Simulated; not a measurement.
Polarisability of the radium ion Ra3+, [Hg] 6p5, at imaginary frequency. Calculated with a radial shooting solver on a logarithmic mesh with Libxc functionals: scalar-relativistic Kohn-Sham, PBE, spin-unpolarised, spherical densities, finite nucleus; Fermi nuclear charge, rms radius 5.7211 fm. Response by self-consistent Sternheimer equations with the Hartree and adiabatic LDA kernel, the relativistic mass of each level held fixed and spin-orbit coupling left out.

w (hartree)  alpha1(iw) (bohr^3)
0.00266                    10.55
0.0143                     10.54
0.0360                     10.53
0.0697                     10.48
0.118                      10.36
0.186                      10.09
0.280                      9.575
0.413                      8.669
0.605                      7.281
0.892                      5.508
1.35                       3.693
2.12                       2.191
3.59                       1.117
6.94                      0.4313
17.5                      0.1021

Static values: alpha1 = 10.55 bohr^3 (1.563 angstrom^3; uncoupled 17.66). C6 = 82.07, triple-dipole C9 = 614.2 atomic units. One-pole (London) frequency 4 C6 / (3 alpha1^2) = 0.984 hartree, against 1.435 for minus the highest occupied eigenvalue.

Time and hardware: the run behind this needed 0.92 s of wall time on one thread (processor not recorded).
